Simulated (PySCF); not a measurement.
How methods differ on the ionisation energy of Po

Po [Xe] 4f14 5d10 6s2 6p4 (3P) → Po⁺ [Xe] 4f14 5d10 6s2 6p3 (4S), as a difference of total energies. Calculation: PySCF 2.14, in def2-QZVPPD with the def2 core potential (60 electrons) (8s7p5d4f1g, 91 functions); scalar relativity through the core potential. Correlated levels: valence: 5s2 5p6 5d10 frozen. The calculations carry no spin-orbit coupling.

```tsv
method	ionisation energy (eV)
UHF	7.266
MP2 (valence)	7.983
SCS-MP2 (valence)	8.057
CCSD (valence)	8.103
CCSD(T) (valence)	8.141
```

Problem. How much does correlation contribute at CCSD(T) (valence)?

Solution. 8.141 − (7.266) = 0.875 eV, measured against UHF.

Spin-orbit coupling is strong in these open shells (close to jj coupling). The scalar numbers leave it out and a first-order estimate fails, so it can dominate the gap to the real levels.

Errors of the correlated levels include the incompleteness of this basis and the frozen core.

For comparison: 8.418 eV (measured; NIST Atomic Spectra Database, ionization energies).
